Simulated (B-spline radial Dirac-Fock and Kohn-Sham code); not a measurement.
## The N6-O45O45 Auger spectrum of Fr²⁺

System: francium as Fr²⁺, configuration [Xe] 4f14 5d10 6s2 6p5.

Model: ΔSCF Dirac-Fock with Breit, self-energy and vacuum polarisation, finite nucleus, configuration average. Program: a radial B-spline solver. The two-hole levels come from diagonalising the Coulomb interaction among the jj configurations; intensities are independent-particle Coulomb rates. Kinetic energies are from the vacuum level. Electron correlation is not included. Open outer shells are spectators and are not coupled to the holes.

| kinetic energy (eV) | J | leading jj holes (weight) | leading LS term (weight) | intensity (%) |
| --- | --- | --- | --- | --- |
| 91.13 | 0 | O4O4 (0.92) | ¹S0 (0.68) | 19.6 |
| 96.00 | 2 | O4O4 (0.95) | ³F2 (0.46) | 24.4 |
| 99.19 | 4 | O4O5 (0.97) | ¹G4 (0.92) | 25.6 |
| 99.66 | 1 | O4O5 (1.00) | ³P1 (1.00) | 9.2 |
| 100.5 | 2 | O4O5 (0.94) | ³P2 (0.51) | 10.8 |
| 102.1 | 0 | O5O5 (0.92) | ³P0 (0.68) | 0.1 |
| 102.1 | 3 | O4O5 (1.00) | ³F3 (1.00) | 7.6 |
| 105.2 | 2 | O5O5 (0.99) | ¹D2 (0.50) | 1.6 |
| 106.9 | 4 | O5O5 (0.97) | ³F4 (0.92) | 1.1 |

The strongest line, by its leading LS label ¹G4, lies at 99.19 eV. The mean weight of the leading component is 0.96 in jj and 0.74 in LS coupling, so jj labels describe these levels better.

Run: 65 s of CPU time on 1 thread of Neoverse-V1 (shared host), peak memory 0.67 GiB.

Values without a named source are computed, but for edge energies of neutral atoms, which are taken from tables.
